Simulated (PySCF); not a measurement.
PySCF input for H8N2Si2, SMILES N[SiH2][SiH2]N, PBE0/def2-TZVP. The structure is a stationary point at PBE0-D3(BJ)/def2-SVP. One conformer was computed; it need not be the lowest.

```python
import numpy as np
from pyscf import gto, scf, dft, lo
from pyscf.data import radii
from pyscf.prop.polarizability import rks as pol

mol = gto.M(
    atom='''
    Si    1.09886740   -0.30820398   -0.65740971
    N     1.65597645    0.94509153    0.40160365
    Si   -1.05394912   -0.69865374    0.18463894
    N    -1.65186407    0.90890637    0.54038796
    H     1.98564396   -1.51319914   -0.59176502
    H     1.02332737    0.05855672   -2.11790833
    H     0.93643392    1.53576786    0.80833089
    H     2.52230478    1.44800365    0.25086832
    H    -1.90013143   -1.52527417   -0.74505757
    H    -1.00891075   -1.42661148    1.49058937
    H    -1.77269868    1.54650952   -0.24100569
    H    -2.44361179    0.99426990    1.17079755
    ''',
    basis='def2-TZVP',
    charge=0,
    spin=0,
    max_memory=1600,
    verbose=4,
)
mf = dft.RKS(mol, xc='pbe0').density_fit(auxbasis='def2-universal-jkfit')
mf.grids.level = 3
mf.conv_tol = 1e-10
mf.max_cycle = 100
mf.kernel()
mf.analyze()

# [left out here: the lines that compute and print the populations, bond orders and multipoles]
```

It prints:

```
PySCF version 2.14.0

[INPUT] verbose = 4
[INPUT] num. atoms = 12
[INPUT] num. electrons = 50
[INPUT] charge = 0
[INPUT] spin (= nelec alpha-beta = 2S) = 0
[INPUT] symmetry False subgroup None
[INPUT] Mole.unit = angstrom
[INPUT] Symbol           X                Y                Z      unit          X                Y                Z       unit  Magmom
[INPUT]  1 Si     1.098867400000  -0.308203980000  -0.657409710000 AA    2.076558433213  -0.582421112701  -1.242324303530 Bohr   0.0
[INPUT]  2 N      1.655976450000   0.945091530000   0.401603650000 AA    3.129341959230   1.785964154346   0.758920909126 Bohr   0.0
[INPUT]  3 Si    -1.053949120000  -0.698653740000   0.184638940000 AA   -1.991675186026  -1.320264224503   0.348917028530 Bohr   0.0
[INPUT]  4 N     -1.651864070000   0.908906370000   0.540387960000 AA   -3.121570687309   1.717584112173   1.021185245412 Bohr   0.0
[INPUT]  5 H      1.985643960000  -1.513199140000  -0.591765020000 AA    3.752323265297  -2.859531946527  -1.118273817898 Bohr   0.0
[INPUT]  6 H      1.023327370000   0.058556720000  -2.117908330000 AA    1.933808465071   0.110656163553  -4.002266700635 Bohr   0.0
[INPUT]  7 H      0.936433920000   1.535767860000   0.808330890000 AA    1.769603642553   2.902180646309   1.527524000126 Bohr   0.0
[INPUT]  8 H      2.522304780000   1.448003650000   0.250868320000 AA    4.766465236881   2.736330325871   0.474072418130 Bohr   0.0
[INPUT]  9 H     -1.900131430000  -1.525274170000  -0.745057570000 AA   -3.590728003378  -2.882350446173  -1.407954754334 Bohr   0.0
[INPUT] 10 H     -1.008910750000  -1.426611480000   1.490589370000 AA   -1.906565001630  -2.695904983360   2.816805673488 Bohr   0.0
[INPUT] 11 H     -1.772698680000   1.546509520000  -0.241005690000 AA   -3.349915006578   2.922479441833  -0.455434748562 Bohr   0.0
[INPUT] 12 H     -2.443611790000   0.994269900000   1.170797550000 AA   -4.617757037858   1.878897804899   2.212486716812 Bohr   0.0

nuclear repulsion = 225.69493768399
number of shells = 80
number of NR pGTOs = 282
number of NR cGTOs = 184
basis = def2-TZVP
ecp = {}


[settings echo left out]
init E= -692.983094924421
  HOMO = -0.291137858914128  LUMO = -0.0579873677244835  gap/eV = 6.34435
cycle= 1 E= -692.971613762758  delta_E= 0.0115  |g|= 0.55  |ddm|= 2.39
  HOMO = -0.17668753408346  LUMO = 0.00973882564641907  gap/eV = 5.07292
cycle= 2 E= -692.900569249011  delta_E= 0.071  |g|= 0.787  |ddm|= 0.869
  HOMO = -0.262569729691907  LUMO = -0.00683638663667416  gap/eV = 6.95886
cycle= 3 E= -693.034472951112  delta_E= -0.134  |g|= 0.048  |ddm|= 0.565
  HOMO = -0.261177225049937  LUMO = -0.00733376223015414  gap/eV = 6.90743
cycle= 4 E= -693.035067281522  delta_E= -0.000594  |g|= 0.00856  |ddm|= 0.0459
  HOMO = -0.261431506950062  LUMO = -0.00673696013512993  gap/eV = 6.93059
cycle= 5 E= -693.035088765559  delta_E= -2.15e-05  |g|= 0.0021  |ddm|= 0.00969
  HOMO = -0.261551183248511  LUMO = -0.00689859118775484  gap/eV = 6.92945
cycle= 6 E= -693.035089918658  delta_E= -1.15e-06  |g|= 0.000454  |ddm|= 0.0023
  HOMO = -0.261532467624156  LUMO = -0.00686399937300928  gap/eV = 6.92988
cycle= 7 E= -693.0350899609  delta_E= -4.22e-08  |g|= 0.000205  |ddm|= 0.000481
  HOMO = -0.261524619460976  LUMO = -0.00686747360147302  gap/eV = 6.92957
cycle= 8 E= -693.035089969787  delta_E= -8.89e-09  |g|= 4.88e-05  |ddm|= 0.00015
  HOMO = -0.261528031543263  LUMO = -0.00686838124699123  gap/eV = 6.92964
cycle= 9 E= -693.035089970307  delta_E= -5.2e-10  |g|= 1.12e-05  |ddm|= 3.97e-05
  HOMO = -0.261526738085098  LUMO = -0.00686794207774519  gap/eV = 6.92962
cycle= 10 E= -693.035089970345  delta_E= -3.73e-11  |g|= 1.8e-06  |ddm|= 1.22e-05
  HOMO = -0.261526981885231  LUMO = -0.00686814854947359  gap/eV = 6.92962
Extra cycle  E= -693.035089970345  delta_E= -6.82e-13  |g|= 1.49e-06  |ddm|= 3.44e-06
converged SCF energy = -693.035089970345
**** SCF Summaries ****
Total Energy =                        -693.035089970345325
Nuclear Repulsion Energy =             225.694937683989735
One-electron Energy =                -1406.310591403145281
Two-electron Energy =                  487.580563748810221
Two-electron Coulomb Energy =          545.925996958336327
DFT Exchange-Correlation Energy =      -58.345433209526114
HOMO-LUMO gap [eV] =                     6.929619817302152
**** MO energy ****
MO #1   energy= -66.2400090551612  occ= 2
MO #2   energy= -66.2357033937192  occ= 2
MO #3   energy= -14.3685712901864  occ= 2
MO #4   energy= -14.3559635103728  occ= 2
MO #5   energy= -5.32034664435649  occ= 2
MO #6   energy= -5.31591715917752  occ= 2
MO #7   energy= -3.6544674924264   occ= 2
MO #8   energy= -3.65376413853568  occ= 2
MO #9   energy= -3.65348966743221  occ= 2
MO #10  energy= -3.65005017201448  occ= 2
MO #11  energy= -3.64928839650375  occ= 2
MO #12  energy= -3.64915572375229  occ= 2
MO #13  energy= -0.873772944918968 occ= 2
MO #14  energy= -0.860397151947999 occ= 2
MO #15  energy= -0.567264274413827 occ= 2
MO #16  energy= -0.515536500923336 occ= 2
[...]
pop of  0 Si 4py          0.00768
pop of  0 Si 4pz          0.00896
pop of  0 Si 5px          0.00036
pop of  0 Si 5py          0.00076
pop of  0 Si 5pz          0.00054
pop of  0 Si 6px          0.00002
pop of  0 Si 6py          0.00007
pop of  0 Si 6pz          0.00006
pop of  0 Si 3dxy         0.00599
pop of  0 Si 3dyz         0.00663
pop of  0 Si 3dz^2        0.01627
pop of  0 Si 3dxz         0.00573
pop of  0 Si 3dx2-y2      0.01135
pop of  0 Si 4dxy         0.00224
pop of  0 Si 4dyz         0.00103
pop of  0 Si 4dz^2        0.00243
pop of  0 Si 4dxz         0.00071
pop of  0 Si 4dx2-y2      0.00068
pop of  0 Si 4f-3         0.00027
pop of  0 Si 4f-2         0.00042
pop of  0 Si 4f-1         0.00064
pop of  0 Si 4f+0         0.00129
pop of  0 Si 4f+1         0.00010
pop of  0 Si 4f+2         0.00012
pop of  0 Si 4f+3         0.00082
pop of  1 N 1s            1.99993
pop of  1 N 2s            1.33132
pop of  1 N 3s            0.00192
pop of  1 N 4s            0.00196
pop of  1 N 5s            0.00011
pop of  1 N 2px           1.27694
pop of  1 N 2py           1.45270
pop of  1 N 2pz           1.62863
pop of  1 N 3px           0.00326
pop of  1 N 3py           0.00852
pop of  1 N 3pz           0.02024
pop of  1 N 4px           0.00106
pop of  1 N 4py           0.00090
pop of  1 N 4pz           0.00124
pop of  1 N 3dxy          0.00169
pop of  1 N 3dyz          0.00238
pop of  1 N 3dz^2         0.00131
pop of  1 N 3dxz          0.00098
pop of  1 N 3dx2-y2       0.00021
pop of  1 N 4dxy          0.00020
pop of  1 N 4dyz          0.00035
pop of  1 N 4dz^2         0.00012
pop of  1 N 4dxz          0.00018
pop of  1 N 4dx2-y2       0.00008
pop of  1 N 4f-3          0.00046
pop of  1 N 4f-2          0.00054
pop of  1 N 4f-1          0.00036
pop of  1 N 4f+0          0.00022
pop of  1 N 4f+1          0.00015
pop of  1 N 4f+2          0.00019
pop of  1 N 4f+3          0.00009
pop of  2 Si 1s           1.99999
pop of  2 Si 2s           1.99972
pop of  2 Si 3s           1.07306
pop of  2 Si 4s           0.00267
pop of  2 Si 5s           0.00021
pop of  2 Si 2px          1.99989
pop of  2 Si 2py          1.99988
pop of  2 Si 2pz          1.99989
pop of  2 Si 3px          0.86089
pop of  2 Si 3py          0.63518
pop of  2 Si 3pz          0.86596
pop of  2 Si 4px          0.00789
pop of  2 Si 4py          0.00793
pop of  2 Si 4pz          0.00763
pop of  2 Si 5px          0.00025
pop of  2 Si 5py          0.00094
pop of  2 Si 5pz          0.00036
pop of  2 Si 6px          0.00002
pop of  2 Si 6py          0.00010
pop of  2 Si 6pz          0.00003
pop of  2 Si 3dxy         0.00971
pop of  2 Si 3dyz         0.01051
pop of  2 Si 3dz^2        0.00561
pop of  2 Si 3dxz         0.00594
pop of  2 Si 3dx2-y2      0.01212
pop of  2 Si 4dxy         0.00147
pop of  2 Si 4dyz         0.00232
pop of  2 Si 4dz^2        0.00112
pop of  2 Si 4dxz         0.00131
pop of  2 Si 4dx2-y2      0.00105
pop of  2 Si 4f-3         0.00024
pop of  2 Si 4f-2         0.00059
pop of  2 Si 4f-1         0.00058
pop of  2 Si 4f+0         0.00044
pop of  2 Si 4f+1         0.00027
pop of  2 Si 4f+2         0.00059
pop of  2 Si 4f+3         0.00077
pop of  3 N 1s            1.99993
pop of  3 N 2s            1.35562
pop of  3 N 3s            0.00273
pop of  3 N 4s            0.00188
pop of  3 N 5s            0.00011
pop of  3 N 2px           1.54487
pop of  3 N 2py           1.40960
pop of  3 N 2pz           1.37847
pop of  3 N 3px           0.01517
pop of  3 N 3py           0.00709
pop of  3 N 3pz           0.00864
pop of  3 N 4px           0.00069
pop of  3 N 4py           0.00124
pop of  3 N 4pz           0.00077
pop of  3 N 3dxy          0.00107
pop of  3 N 3dyz          0.00124
pop of  3 N 3dz^2         0.00103
pop of  3 N 3dxz          0.00188
pop of  3 N 3dx2-y2       0.00168
pop of  3 N 4dxy          0.00017
pop of  3 N 4dyz          0.00018
pop of  3 N 4dz^2         0.00009
pop of  3 N 4dxz          0.00014
pop of  3 N 4dx2-y2       0.00019
pop of  3 N 4f-3          0.00015
pop of  3 N 4f-2          0.00017
pop of  3 N 4f-1          0.00032
pop of  3 N 4f+0          0.00008
pop of  3 N 4f+1          0.00020
pop of  3 N 4f+2          0.00063
pop of  3 N 4f+3          0.00026
pop of  4 H 1s            1.09266
pop of  4 H 2s            0.00316
pop of  4 H 3s            0.00119
pop of  4 H 2px           0.00160
pop of  4 H 2py           0.00226
pop of  4 H 2pz           0.00005
pop of  5 H 1s            1.11721
pop of  5 H 2s            0.00322
pop of  5 H 3s            0.00198
pop of  5 H 2px           0.00005
pop of  5 H 2py           0.00046
pop of  5 H 2pz           0.00357
pop of  6 H 1s            0.74527
pop of  6 H 2s            0.00667
pop of  6 H 3s            0.00397
pop of  6 H 2px           0.00060
pop of  6 H 2py           0.00069
pop of  6 H 2pz           0.00143
pop of  7 H 1s            0.75354
pop of  7 H 2s            0.00531
pop of  7 H 3s            0.00378
pop of  7 H 2px           0.00062
pop of  7 H 2py           0.00063
pop of  7 H 2pz           0.00119
pop of  8 H 1s            1.11040
pop of  8 H 2s            0.00341
pop of  8 H 3s            0.00185
pop of  8 H 2px           0.00150
pop of  8 H 2py           0.00109
pop of  8 H 2pz           0.00154
pop of  9 H 1s            1.08343
pop of  9 H 2s            0.00311
pop of  9 H 3s            0.00057
pop of  9 H 2px           0.00007
pop of  9 H 2py           0.00082
pop of  9 H 2pz           0.00269
pop of  10 H 1s           0.75544
pop of  10 H 2s           0.00517
pop of  10 H 3s           0.00369
pop of  10 H 2px          0.00096
pop of  10 H 2py          0.00086
pop of  10 H 2pz          0.00083
pop of  11 H 1s           0.75172
pop of  11 H 2s           0.00533
pop of  11 H 3s           0.00373
pop of  11 H 2px          0.00113
pop of  11 H 2py          0.00057
pop of  11 H 2pz          0.00084
 [note: PySCF takes these on meta-Lowdin orbitals]
 ** Mulliken atomic charges  **
charge of    0Si =      0.48352
charge of    1N =     -0.73824
charge of    2Si =      0.48286
charge of    3N =     -0.73629
charge of    4H =     -0.10092
charge of    5H =     -0.12649
charge of    6H =      0.24137
charge of    7H =      0.23492
charge of    8H =     -0.11979
charge of    9H =     -0.09068
charge of   10H =      0.23306
charge of   11H =      0.23668
Dipole moment(X, Y, Z, Debye): -0.94053,  1.78378, -0.09499
Mulliken charges [ 0.2327 -0.6308  0.2322 -0.6556 -0.0329 -0.0528  0.2543  0.2335 -0.0456
 -0.0226  0.2441  0.2436] spin [0. 0. 0. 0. 0. 0. 0. 0. 0. 0. 0. 0.]
lowdin charges [ 0.0521 -0.2858  0.0706 -0.3017 -0.0356 -0.0472  0.159   0.1513 -0.0459
 -0.03    0.1569  0.1562] spin [0. 0. 0. 0. 0. 0. 0. 0. 0. 0. 0. 0.]
meta_lowdin charges [ 0.4835 -0.7382  0.4829 -0.7363 -0.1009 -0.1265  0.2414  0.2349 -0.1198
 -0.0907  0.2331  0.2367] spin [0. 0. 0. 0. 0. 0. 0. 0. 0. 0. 0. 0.]
IAO charges [ 0.604  -0.8629  0.601  -0.8591 -0.131  -0.1593  0.2746  0.2678 -0.152
 -0.1185  0.266   0.2693] spin [0. 0. 0. 0. 0. 0. 0. 0. 0. 0. 0. 0.]
bond order Si1-N2: Mayer 1.157, Wiberg (Lowdin) 1.563
bond order Si1-Si3: Mayer 0.961, Wiberg (Lowdin) 1.075
bond order Si3-N4: Mayer 1.104, Wiberg (Lowdin) 1.512
bond order Si1-H5: Mayer 0.936, Wiberg (Lowdin) 0.937
bond order Si1-H6: Mayer 0.914, Wiberg (Lowdin) 0.934
bond order Si1-H7: Mayer 0.019, Wiberg (Lowdin) 0.104
bond order N2-H7: Mayer 0.900, Wiberg (Lowdin) 0.941
bond order N2-H8: Mayer 0.916, Wiberg (Lowdin) 0.962
bond order Si3-H9: Mayer 0.919, Wiberg (Lowdin) 0.940
bond order Si3-H10: Mayer 0.946, Wiberg (Lowdin) 0.931
bond order N4-H11: Mayer 0.915, Wiberg (Lowdin) 0.958
bond order N4-H12: Mayer 0.916, Wiberg (Lowdin) 0.957
dipole / D [-0.9405  1.7838 -0.095 ] traceless quadrupole (Buckingham) / D A [[ 4.5319 -0.5754 -2.4366]
 [-0.5754  0.9755 -0.1277]
 [-2.4366 -0.1277 -5.5074]]
ESP charges [ 0.4181 -0.9004  0.3325 -0.8755 -0.0987 -0.1211  0.3287  0.3829 -0.1209
 -0.0586  0.349   0.3641]
Isotropic polarizability 71.0220327211
Polarizability anisotropy 11.1748205428
```

Self-consistency was reached.
